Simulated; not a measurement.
Gd3+, 61 electrons, occupied as [Xe] 4f7.

Calculated with a radial shooting solver on a logarithmic mesh with Libxc functionals: scalar-relativistic Kohn-Sham, exchange-only PBE, spin-polarised, spherical densities, point nucleus; open shells are filled with parallel spins first (spin-orbit coupling, left out, can overturn this in heavy ions).

Energy parts (eV):
total: -306578.31
kinetic: 329329.21
electron-nucleus: -746572.07
Hartree: 117324.17
exchange: -6659.62

Orbitals (lengths in bohr, moments of r in powers of bohr; r(max) is where P^2 peaks):
orbital  occ.  eigenvalue (eV)      <r^4>   r(max)      <r>
1s up       1        -50129.40  1.140e-06  0.01392  0.02190
1s down     1        -50129.40  1.140e-06  0.01392  0.02190
2s up       1        -8296.098  0.0001815  0.07900  0.09328
2s down     1        -8296.051  0.0001814  0.07900  0.09327
2p up       3        -7384.796  0.0001356  0.06394  0.08237
2p down     3        -7384.763  0.0001356  0.06394  0.08236
3s up       1        -1857.788   0.007039   0.2243   0.2445
3s down     1        -1855.044   0.007010   0.2242   0.2443
3p up       3        -1575.544   0.007385   0.2201   0.2431
3p down     3        -1572.811   0.007348   0.2200   0.2428
3d up       5        -1202.853   0.005902   0.1801   0.2213
3d down     5        -1200.761   0.005858   0.1800   0.2210
4s up       1        -395.1130     0.1731   0.5157   0.5530
4s down     1        -388.5149     0.1732   0.5154   0.5530
4p up       3        -302.1149     0.2270   0.5382   0.5854
4p down     3        -295.5522     0.2275   0.5379   0.5855
4d up       5        -173.5354     0.3578   0.5591   0.6362
4d down     5        -167.0227     0.3627   0.5587   0.6371
5s up       1         -74.7140      5.541    1.189    1.316
5s down     1         -71.1799      6.012    1.205    1.341
5p up       3         -51.5913      10.38    1.340    1.521
5p down     3         -48.9793      11.55    1.365    1.559
4f up       7         -34.3822      2.114   0.5666   0.8418
4f down     0         -28.5450      3.047   0.5694   0.8883

The highest occupied level is 4f up at -34.382 eV. The density falls to 0.001 e/bohr^3 at r = 3.27 bohr. For comparison, the ionisation energy in NIST's Atomic Spectra Database is 44.4 eV (semi-empirical). In exact Kohn-Sham theory the highest level is minus the ionisation energy, but local and semilocal functionals leave it too shallow, through self-interaction and a potential that decays too fast; potentials with the right tail come closer. Spin moment in Bohr magnetons: 7.

Cost: the calculation behind this took 0.35 s of wall time on one thread (processor not recorded).
